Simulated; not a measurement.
Valence configurations of the polonium ion Po+. Calculated with a radial shooting solver on a logarithmic mesh with Libxc functionals: Dirac Kohn-Sham, PBEsol, spin-unpolarised, spherical densities, point nucleus; open shells fill j = l - 1/2 first. Order these by energy: [Xe] 4f14 5d9 6s2 6p4; [Xe] 4f13.5 5d8.5 6s2 6p5; [Hg] 6p3; [Xe] 4f14 5d10 6s1.5 6p3.5; [Xe] 4f13 5d10 6s2 6p4; [Xe] 4f14 5d10 6s1 6p4; [Xe] 4f13.5 5d9.5 6s2 6p4.

Answer. From the lowest, in eV above it: [Hg] 6p3 0.000; [Xe] 4f14 5d10 6s1.5 6p3.5 6.325; [Xe] 4f14 5d10 6s1 6p4 12.742; [Xe] 4f14 5d9 6s2 6p4 29.335; [Xe] 4f13.5 5d9.5 6s2 6p4 100.88; [Xe] 4f13.5 5d8.5 6s2 6p5 134.72; [Xe] 4f13 5d10 6s2 6p4 175.55. NIST lists [Hg] 6p3 as the ground configuration; this level of theory agrees among the configurations tried. The energies are those of spherical spin-averaged densities, not of single terms.

Timing: 7 timed runs behind this took 0.2 s of wall time each, on one thread (processor not recorded).
